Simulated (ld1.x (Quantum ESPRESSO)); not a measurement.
Building the PAW potential for Be (LDA (PZ), scalar-relativistic).

```
Element                 : Be (Z = 4)
Generator               : ld1.x (Quantum ESPRESSO) 7.5
Type                    : PAW
Functional              : LDA (PZ)
Relativity              : scalar-relativistic
Frozen core             : none
Valence charge          : 4
Reference configuration : 1s2 2s2 2p0
Partial waves           : 1s (bound): rcut 0.65, rcutus 0.75 bohr; 2s (bound): rcut 0.65, rcutus 0.75 bohr; 2p (bound, empty): rcut 4.05, rcutus 4.80 bohr; 2p channel at 2.6 Ry: rcut 4.05, rcutus 4.80 bohr; 3d channel at 0.05 Ry: rcut 3.70, rcutus 4.00 bohr
Local potential         : all-electron potential smoothed inside 2.40 bohr (lloc = -2)
Core correction         : none
Augmentation charge     : BESSEL, radius 0.45 bohr
```

All-electron outer shells of the reference configuration (LDA (PZ), scalar-relativistic, ld1.x):

```csv
shell,level (eV),outermost node (bohr),outermost maximum (bohr)
1s,-104.93,–,0.27
2s,-5.61,0.60,2.04
2p,-2.10,–,2.28
```

What the tests gave:

```json
{
 "Cutoffs needed": "140 Ry and 180 Ry (the cutoffs (Ry, on a coarse ladder) from which the occupation-weighted sum of valence levels, in a spherical-Bessel basis at the reference potential, stays within 10 and 1 mRy of its value at 400 Ry)",
 "Ghost test": "no extra level below or beside the all-electron valence levels (s, p, d, f tested) (spherical-Bessel basis up to 400 Ry, 20 bohr box)",
 "Configuration tests": "test run stopped at test 4 of 9 (negative rho), 2 before it not solved; not counted: 1s2 2s1 2p0 (solver errors, printed error -137 eV); 1s2 2s0 2p0 (solver errors, printed error -104 eV)",
 "Lowest eigenvalue of the overlap operator": "0.15 (p channel)"
}
```

Generation and tests took about 0.73 s on one core of a shared server CPU.
